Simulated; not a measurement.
Initial-state core-level shifts of neutral radium when its valence configuration changes from [Rn] 7s2. All-electron calculation, non-relativistic Kohn-Sham, TPSS, spin-unpolarised, spherical densities, point nucleus; meta-GGA in the generalised Kohn-Sham scheme; relativity is left out, which matters for an element this heavy. Program: a radial shooting solver on a logarithmic mesh with Libxc functionals. Shifts are changes of the shell-averaged eigenvalues in eV (positive: less bound); the change of the density at the nucleus, which sets a Mossbauer isomer shift, is in e/bohr^3, on a base of 4.912e+05.

| valence | 1s | 2p | 3s | 5p | density at nucleus |
|---|---|---|---|---|---|
| 6d1 7s1 | +1.579 | +1.617 | +1.611 | +1.600 | -7.66 |
| 6d2 | +2.811 | +2.879 | +2.870 | +2.857 | -13.62 |
| 6d1 7s0.5 7p0.5 | +1.112 | +1.152 | +1.145 | +1.134 | -10.19 |
| 7s1.5 7p0.5 | -0.472 | -0.471 | -0.473 | -0.470 | -2.73 |
| 5f0.5 7s0.5 7p1 | +1.405 | +1.500 | +1.617 | +1.540 | -12.00 |

Cost: 6 timed runs behind this took 0.17 to 0.3 s of wall time each (median 0.2 s), on one thread (processor not recorded).
